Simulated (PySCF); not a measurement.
Someone meant to run CAMB3LYP/STO-3G in PySCF on HIn, charge +1, doublet, at the geometry of the source list (a state made from the parent by changing its charge; the spin is typed, not shown lowest) (all electrons, no relativity).

The PySCF input:
```python
from pyscf import gto, scf, dft

mol = gto.Mole()
mol.atom = '''
In    1.03556992    0.31407248   -1.51423754
H    -1.03556992   -0.31407248    1.51423754
'''
mol.basis = 'sto-3g'
mol.charge = 1
mol.spin = 1
mol.verbose = 4
mol.build()

mf = dft.UKS(mol)
mf.xc = 'camb3lyp'
mf.kernel()
```

The log (banner, timings and long lists left out):

```
PySCF version 2.14.0

[INPUT] verbose = 4
[INPUT] num. atoms = 2
[INPUT] num. electrons = 49
[INPUT] charge = 1
[INPUT] spin (= nelec alpha-beta = 2S) = 1
[INPUT] symmetry False subgroup None
[INPUT] Mole.unit = angstrom
[INPUT] Symbol           X                Y                Z      unit          X                Y                Z       unit  Magmom
[INPUT]  1 In     1.035569920000   0.314072480000  -1.514237540000 AA    1.956943531638   0.593510970463  -2.861494238135 Bohr   0.0
[INPUT]  2 H     -1.035569920000  -0.314072480000   1.514237540000 AA   -1.956943531638  -0.593510970463   2.861494238135 Bohr   0.0

nuclear repulsion = 6.9659549817581
number of shells = 12
number of NR pGTOs = 84
number of NR cGTOs = 28
basis = sto-3g
ecp = {}

******** <class 'pyscf.dft.uks.UKS'> ********
method = UKS
initial guess = minao
damping factor = 0
level_shift factor = 0
DIIS = <class 'pyscf.scf.diis.CDIIS'>
diis_start_cycle = 1
diis_space = 8
diis_damp = 0
SCF conv_tol = 1e-09
SCF conv_tol_grad = None
SCF max_cycles = 50
direct_scf = True
direct_scf_tol = 1e-13
number electrons alpha = 25  beta = 24
XC library pyscf.dft.libxc version 7.1.2
    S. Lehtola, C. Steigemann, M. J. T. Oliveira, and M. A. L. Marques,  SoftwareX 7, 1–5 (2018)
XC functionals = camb3lyp
    T. Yanai, D. P. Tew, and N. C. Handy,  Chem. Phys. Lett. 393, 51 (2004)
radial grids:
    Treutler-Ahlrichs [JCP 102, 346 (1995); DOI:10.1063/1.469408] (M4) radial grids

becke partition: Becke, JCP 88, 2547 (1988); DOI:10.1063/1.454033
pruning grids: <function nwchem_prune>
grids dens level: 3
symmetrized grids: False
atomic radii adjust function: <function treutler_atomic_radii_adjust>
small_rho_cutoff = 0
Set gradient conv threshold to 3.16228e-05
tot grids = 31688
init E= -5670.27652766395

cycle= 1 E= -5684.9947503276  delta_E= -14.7  |g|= 0.256  |ddm|= 1.25
cycle= 2 E= -5684.44918361427  delta_E= 0.546  |g|= 0.257  |ddm|= 2.09
cycle= 3 E= -5684.98592035421  delta_E= -0.537  |g|= 0.205  |ddm|= 2.11
cycle= 4 E= -5684.9835548282  delta_E= 0.00237  |g|= 0.204  |ddm|= 0.0101

cycle= 5 E= -5685.20355968408  delta_E= -0.22  |g|= 0.167  |ddm|= 1.51
cycle= 6 E= -5685.24896215137  delta_E= -0.0454  |g|= 0.102  |ddm|= 0.274
cycle= 7 E= -5685.2743631226  delta_E= -0.0254  |g|= 0.0254  |ddm|= 0.351
cycle= 8 E= -5685.27586071021  delta_E= -0.0015  |g|= 0.0134  |ddm|= 0.0991
cycle= 9 E= -5685.2760541217  delta_E= -0.000193  |g|= 0.00216  |ddm|= 0.0377
cycle= 10 E= -5685.27607196273  delta_E= -1.78e-05  |g|= 0.00125  |ddm|= 0.0133
cycle= 11 E= -5685.27607587092  delta_E= -3.91e-06  |g|= 0.000377  |ddm|= 0.00683
cycle= 12 E= -5685.27607658803  delta_E= -7.17e-07  |g|= 5.37e-05  |ddm|= 0.00341
cycle= 13 E= -5685.27607659923  delta_E= -1.12e-08  |g|= 3.42e-06  |ddm|= 0.000375
cycle= 14 E= -5685.27607659927  delta_E= -4.18e-11  |g|= 1.3e-06  |ddm|= 2.4e-05
Extra cycle  E= -5685.27607659928  delta_E= -9.09e-12  |g|= 5.48e-07  |ddm|= 5.89e-06
converged SCF energy = -5685.27607659928  <S^2> = 0.75009764  2S+1 = 2.0000976
```

### Question
Find the mistake and give the fix.

### Answer
Coordinates in bohr were typed where the program reads ångström. The run ends without an error, but with the wrong result: -5685.27608 Eh against -5685.33686 Eh for the correct input (38.14 kcal/mol). Signs: nuclear repulsion 6.97 Eh in place of 13.16 Eh; <S^2> 0.75 in place of 0.77. Mend: convert the coordinates to ångström or declare the unit.
```diff
 mol.atom = '''
-In    1.03556992    0.31407248   -1.51423754
-H    -1.03556992   -0.31407248    1.51423754
+    In    0.54800000    0.16620000   -0.80130000
+    H    -0.54800000   -0.16620000    0.80130000
 '''
```
